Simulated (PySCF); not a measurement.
**Substituent effects on chemical shifts**

Parent skeleton `[CH2:1]1[SiH2:2][SiH2:3][SiH2:4][SiH2:5]1`; one hydrogen on atom 2 is replaced by X. Hydrogens on one atom are averaged.

Method: σ from GIAO-PBE0/pcSseg-1, geometry: GFN2-xTB, in PySCF (one conformer, non-relativistic Hamiltonian, isolated molecule).

Scale: ¹³C (σref 186.93), ²⁹Si (σref 349.16), ¹H (σref 31.72) against TMS (reference shieldings calculated alike).

Parent (X = H): C1 -11.0, Si2 -67.1, Si3 -125.1, Si4 -125.1, Si5 -67.1, H(C1) 0.06, H(Si2) 4.15, H(Si3) 3.41, H(Si4) 3.41 ppm. Effects are Δδ = δ(X) − δ(H), positive for deshielding.

Q: Order these by the shift of H(Si2), most shielded first.
A. X = NHCHO
B. X = NHCH3
C. X = SH
D. X = propynyl
E. X = nPr
F. X = COCH3

A: E (+0.38 ppm), D (+0.54 ppm), F (+0.80 ppm), A (+1.01 ppm), B (+1.15 ppm), C (+1.62 ppm).

Q: Order these by the shift of Si5, most shielded first.
A. X = COCH3
B. X = propynyl
C. X = OCHO
D. X = NHCH3

A: D (-8.1 ppm), A (-4.5 ppm), B (-2.1 ppm), C (+2.1 ppm).

Cost: 10 timed runs behind this (PBE0/pcSseg-1 NMR shielding; inputs of 15 to 24 atoms) needed 34 to 89 s of wall time each (median 48 s), on one thread of Arm Neoverse N1 or Arm Neoverse V1. The hosts were shared, so the times are rough.
